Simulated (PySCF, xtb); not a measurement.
Al(Me)2(PH2) (C₂H₈AlP), SMILES [CH3][Al]([CH3])[PH2].

GFN2-xTB (xtb) at its own geometry gives an orbital gap of 3.64 eV and a dipole moment of 2.16 D.

Geometry optimised at PBE0-D3(BJ)/def2-SVP. The structure was generated by enumeration; whether it is a known compound was not checked. One conformer was computed; it need not be the lowest.

Problem. What does PySCF with CAM-B3LYP/def2-TZVP give? (Estimate from the structure and the level; the computed values follow.)

Solution. gap 8.21 eV (levels -8.07 and 0.14 eV), dipole 1.42 D.
